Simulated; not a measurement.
The gradient vanishes at this geometry of H8OSi3.

```xyz
12

O      0.0755     2.1005     0.3586
Si    -1.8682    -0.5579    -0.3896
Si     1.8784    -0.5863     0.6932
Si     0.1831     0.6106    -0.4104
H     -0.5966     2.7085     0.0125
H     -2.2825    -0.9169     1.0036
H     -2.9555     0.2800    -0.9949
H     -1.7470    -1.8173    -1.1922
H      1.5148    -0.8319     2.1237
H      3.1843     0.1432     0.6425
H      2.0409    -1.9093     0.0095
H      0.5728     0.7769    -1.8567
```
Charge 0, spin multiplicity 1.

Question: Minimum or saddle, according to PBE/def2-TZVP, restricted?

Answer: Minimum. Harmonic wavenumbers (cm⁻¹): 85, 88, 96, 157, 162, 208, 354, 398, 410, 496, 501, 532 (the lowest ones). Another start of this set ends 19.3 kcal/mol lower at this level ([SiH3]O[SiH2][SiH3]; C1).
